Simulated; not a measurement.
Born–Oppenheimer molecular dynamics of F3H5OSi2 (11 atoms, charge 0, multiplicity 1). It starts at the highest image of a converged band. Of that band: Neighbouring images differ by up to 1.8 eV, so the band resolves the path poorly. A vibrational analysis at the climbing image gives one clearly imaginary mode, 685i cm⁻¹: a first-order saddle point.

Method: RKS B3LYP/def2-SVP.

```json
{
  "ensemble": "NVE (velocity Verlet)",
  "time step": "0.5 fs",
  "steps asked": "200",
  "starting velocities drawn for": "100 K",
  "seed": "5230"
}
```

Frames 5 fs apart, positions in Å.

Velocities at 40 fs (Å/ps):

```
Si 2.22 -4.63 -6.16
O -1.30 3.23 10.00
H -13.27 0.97 13.15
F 0.37 3.00 -0.59
F 3.13 -2.55 2.77
F -3.41 -0.01 -2.37
Si -0.39 1.62 2.11
H 1.77 11.83 -33.39
H -10.27 -8.05 -28.27
H 18.72 -21.04 13.66
H -28.84 40.46 -7.29
```

```xyz
11
Properties=species:S:1:pos:R:3 time_fs=40 energy_less_start_eV=-0.449 T=485
Si -0.012 -0.143 -0.044
O -0.078 -0.204 1.861
H -0.489 0.311 2.586
F 1.222 0.661 -0.754
F -0.987 1.202 0.155
F -1.085 -1.020 -0.891
Si 1.437 -2.167 0.519
H 1.030 -3.570 0.158
H 2.912 -2.165 0.289
H 1.357 -2.222 2.056
H 0.472 -0.952 2.307
11
Properties=species:S:1:pos:R:3 time_fs=45 energy_less_start_eV=-0.591 T=606
Si 0.002 -0.166 -0.074
O -0.093 -0.177 1.917
H -0.570 0.344 2.572
F 1.222 0.675 -0.757
F -0.968 1.183 0.169
F -1.102 -1.020 -0.904
Si 1.434 -2.159 0.530
H 1.004 -3.486 -0.011
H 2.875 -2.164 0.140
H 1.454 -2.325 2.079
H 0.434 -0.899 2.321
11
Properties=species:S:1:pos:R:3 time_fs=50 energy_less_start_eV=-0.619 T=630
Si 0.017 -0.187 -0.099
O -0.108 -0.150 1.976
H -0.685 0.432 2.531
F 1.221 0.688 -0.764
F -0.943 1.153 0.182
F -1.119 -1.018 -0.921
Si 1.430 -2.151 0.539
H 0.904 -3.378 -0.150
H 2.845 -2.075 0.011
H 1.534 -2.405 2.003
H 0.403 -0.874 2.396
11
Properties=species:S:1:pos:R:3 time_fs=55 energy_less_start_eV=-0.641 T=650
Si 0.033 -0.206 -0.115
O -0.126 -0.120 2.030
H -0.732 0.448 2.487
F 1.219 0.697 -0.775
F -0.914 1.115 0.195
F -1.133 -1.016 -0.940
Si 1.426 -2.140 0.535
H 0.771 -3.261 -0.214
H 2.773 -1.931 -0.060
H 1.583 -2.474 1.980
H 0.312 -0.819 2.632
11
Properties=species:S:1:pos:R:3 time_fs=60 energy_less_start_eV=-0.630 T=640
Si 0.049 -0.226 -0.123
O -0.138 -0.099 2.090
H -0.812 0.503 2.501
F 1.218 0.703 -0.793
F -0.886 1.073 0.209
F -1.140 -1.012 -0.961
Si 1.417 -2.126 0.521
H 0.665 -3.179 -0.210
H 2.726 -1.794 -0.097
H 1.601 -2.525 1.983
H 0.132 -0.639 2.795
11
Properties=species:S:1:pos:R:3 time_fs=65 energy_less_start_eV=-0.604 T=619
Si 0.064 -0.246 -0.128
O -0.158 -0.069 2.161
H -0.850 0.568 2.392
F 1.217 0.702 -0.818
F -0.863 1.034 0.225
F -1.137 -1.005 -0.983
Si 1.404 -2.106 0.503
H 0.626 -3.179 -0.188
H 2.717 -1.722 -0.119
H 1.585 -2.516 1.906
H 0.026 -0.585 3.054
11
Properties=species:S:1:pos:R:3 time_fs=70 energy_less_start_eV=-0.707 T=709
Si 0.079 -0.268 -0.134
O -0.181 -0.045 2.258
H -0.863 0.644 2.248
F 1.216 0.693 -0.847
F -0.848 1.001 0.248
F -1.122 -0.997 -1.005
Si 1.387 -2.082 0.478
H 0.680 -3.231 -0.174
H 2.701 -1.749 -0.123
H 1.562 -2.468 1.897
H -0.084 -0.449 3.055
11
Properties=species:S:1:pos:R:3 time_fs=75 energy_less_start_eV=-0.771 T=763
Si 0.092 -0.285 -0.145
O -0.203 -0.016 2.343
H -0.864 0.705 2.165
F 1.212 0.675 -0.880
F -0.841 0.976 0.279
F -1.096 -0.988 -1.029
Si 1.368 -2.061 0.451
H 0.797 -3.289 -0.176
H 2.717 -1.830 -0.136
H 1.530 -2.370 1.934
H -0.214 -0.396 3.303
11
Properties=species:S:1:pos:R:3 time_fs=80 energy_less_start_eV=-0.877 T=852
Si 0.101 -0.292 -0.164
O -0.223 0.007 2.436
H -0.823 0.689 2.229
F 1.204 0.647 -0.916
F -0.839 0.957 0.317
F -1.062 -0.981 -1.055
Si 1.355 -2.049 0.431
H 0.901 -3.333 -0.184
H 2.740 -1.902 -0.145
H 1.476 -2.217 1.887
H -0.423 -0.190 3.340
11
Properties=species:S:1:pos:R:3 time_fs=85 energy_less_start_eV=-0.867 T=844
Si 0.102 -0.285 -0.190
O -0.240 0.027 2.534
H -0.850 0.788 2.230
F 1.196 0.615 -0.955
F -0.838 0.940 0.362
F -1.027 -0.977 -1.088
Si 1.352 -2.047 0.415
H 0.924 -3.346 -0.179
H 2.724 -1.913 -0.130
H 1.422 -2.078 1.893
H -0.575 -0.080 3.457
11
Properties=species:S:1:pos:R:3 time_fs=90 energy_less_start_eV=-0.981 T=942
Si 0.097 -0.267 -0.218
O -0.270 0.058 2.640
H -0.722 0.750 2.223
F 1.191 0.584 -1.001
F -0.835 0.921 0.408
F -0.997 -0.978 -1.132
Si 1.357 -2.055 0.407
H 0.852 -3.339 -0.149
H 2.734 -1.849 -0.121
H 1.385 -2.007 1.923
H -0.654 -0.053 3.551
11
Properties=species:S:1:pos:R:3 time_fs=95 energy_less_start_eV=-1.021 T=977
Si 0.088 -0.246 -0.245
O -0.295 0.080 2.757
H -0.696 0.825 2.216
F 1.191 0.563 -1.057
F -0.829 0.903 0.455
F -0.975 -0.982 -1.188
Si 1.367 -2.066 0.411
H 0.736 -3.320 -0.103
H 2.744 -1.768 -0.120
H 1.381 -2.028 1.874
H -0.704 -0.013 3.580
```

Of the whole run (100 fs, mean temperature of the second half 784 K): The conserved energy stayed within 0.3 meV per atom of its start (net change -0.11 meV per atom), so the integration is sound. The kinetic energy rose, since the run started high on the potential surface and went downhill. It ends in pieces (F3H3Si2 + H2O), so much of that is their flight and rotation, not heat. A run of 0.1 ps of so small a system gives no equilibrium averages. The orbitals stay closed-shell, which can raise the energy where a bond breaks towards radicals; this wasn't checked here.

The run took 6 min on 4 threads of Arm Neoverse V1, with other jobs on the host, peak memory 0.28 GiB.
